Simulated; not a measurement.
Born–Oppenheimer molecular dynamics of CH$_{7}$BFN (11 atoms, charge 0, multiplicity 1). It starts at the highest image of a converged band. Of that band: The profile has 3 maxima (images 1, 5, 7) with wells between them (images 3, 6): this band takes more than one step, which may be the mechanism or a detour left from its start path. Neighbouring images differ by up to 1.8 eV, so the band resolves the path poorly. A vibrational analysis at the climbing image gives one clearly imaginary mode, 1427i cm⁻¹: a first-order saddle point.

The calculation used RKS B3LYP-D4/def2-SVP.

* ensemble: NVE (velocity Verlet)
* time step: 0.5 fs
* steps asked: 200
* starting velocities drawn for: 100 K
* seed: 3934

First frame:

```xyz
11
Properties=species:S:1:pos:R:3
B 0.041 -0.140 0.172
N -0.070 -0.258 1.740
H -0.962 -0.059 2.187
H 0.717 0.127 2.260
F 1.103 0.625 -0.220
C -1.334 -0.025 -0.605
H -2.084 -0.761 -0.273
H -1.760 0.983 -0.446
H -1.193 -0.154 -1.690
H 0.483 -1.522 0.027
H 0.269 -1.330 1.024
```

**Question.** How far do the bonds stretch over the last three quarters of this one trajectory? (Pairs bonded in most of those frames.)

**Answer.** 
```json
{"bond": "B1–F5", "mean (Å)": "1.358", "spread (Å)": "0.041", "shortest": "1.31", "longest": "1.46"}
{"bond": "B1–C6", "mean (Å)": "1.591", "spread (Å)": "0.043", "shortest": "1.52", "longest": "1.66"}
{"bond": "B1–H10", "mean (Å)": "1.219", "spread (Å)": "0.047", "shortest": "1.15", "longest": "1.30"}
{"bond": "N2–H3", "mean (Å)": "1.026", "spread (Å)": "0.020", "shortest": "0.98", "longest": "1.07"}
{"bond": "N2–H4", "mean (Å)": "1.027", "spread (Å)": "0.032", "shortest": "0.96", "longest": "1.10"}
{"bond": "N2–H11", "mean (Å)": "1.029", "spread (Å)": "0.044", "shortest": "0.95", "longest": "1.10"}
{"bond": "C6–H7", "mean (Å)": "1.104", "spread (Å)": "0.013", "shortest": "1.08", "longest": "1.12"}
{"bond": "C6–H8", "mean (Å)": "1.104", "spread (Å)": "0.008", "shortest": "1.09", "longest": "1.12"}
{"bond": "C6–H9", "mean (Å)": "1.107", "spread (Å)": "0.005", "shortest": "1.10", "longest": "1.12"}
```

Mean temperature of the second half: 451 K. The conserved energy stayed within 0.27 meV per atom of its start (net change -0.17 meV per atom), so the integration is sound. The kinetic energy rose, since the run started high on the potential surface and went downhill. It ends in pieces (CH4BF + H3N), so much of that is their flight and rotation, not heat. A run of 0.1 ps of so small a system gives no equilibrium averages. The orbitals stay closed-shell, which can raise the energy where a bond breaks towards radicals; this wasn't checked here.

Run time: 4.7 min on 2 threads of Intel(R) Xeon(R) Platinum 8488C (Sapphire Rapids), on a shared host, peak memory 0.19 GiB.
